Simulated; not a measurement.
Reading a saddle point

A first-order saddle point of CH$_{6}$GaNS, singlet, PBE0-D4/def2-TZVP, with one imaginary mode of 1206i cm⁻¹:

```xyz
10
angstrom
Ga -0.6111 -0.6473 1.4722
N -0.3037 0.4604 -0.1201
C 0.4262 -0.0555 -1.2701
S 0.6884 0.6788 2.5224
H 0.4505 1.0299 0.9940
H -1.4872 -1.9228 1.5415
H -1.0856 1.0336 -0.4191
H 1.3388 -0.5496 -0.9246
H 0.7296 0.7554 -1.9384
H -0.1459 -0.7828 -1.8578
```

Basis: def2-TZVPP and def2-QZVPP; cores frozen in the correlated methods. Filled d shells of the heavier atoms are correlated. The def2 sets are not built for correlating such inner shells, so the correlated values are less sure here. Extrapolation: Hartree–Fock as exp(−7.88 √X), correlation as X^−2.97.

(1) Which contacts change along the imaginary mode, and what lies on either side? (Judge from chemistry; the calculation decides.)

(2) Which side is lower, and how far does the saddle lie above each? (An estimate is asked for; the value comes from the calculation.)

No T1 diagnostic of these runs exceeds 0.016.

Answers

(1) Computed: The step is CH₆GaNS ([CH3][NH][GaH][SH]) → CH₅N ([CH3][NH2]) + GaHS ([S][GaH]) (still joined by a long Ga–N bond), with the molecules in contact on both sides. Shortening one way: N2–H5; lengthening the same way: Ga1–N2, S4–H5.
```tsv
pair	one side (Å)	saddle (Å)	other side (Å)
N2–H5	3.22	1.46	1.02
Ga1–N2	1.81	1.96	2.15
S4–H5	1.34	1.59	2.93
```

(2) Computed: The side with Ga1–N2, S4–H5 short is lower by 23.8 kJ/mol; the saddle lies 121.3 kJ/mol above it and 97.5 kJ/mol above the other (CCSD(T) at an estimated basis limit (MP2 extrapolated from triple and quadruple zeta, plus CCSD(T) − MP2 in triple zeta); electronic energies).

Labels in which every atom is bracketed show which atoms are joined, not bond orders.

For scale, one of the runs: CCSD(T)/def2-TZVPP, 236 basis functions, launched by `dft run in.yaml --threads 4 --pin off --events-out ev --progress --plain --max-ram 9574MiB`. Hardware: 4 CPU threads of an Arm Neoverse V1, shared host. Wall time 2.5 min; peak host memory 4.2 GiB.
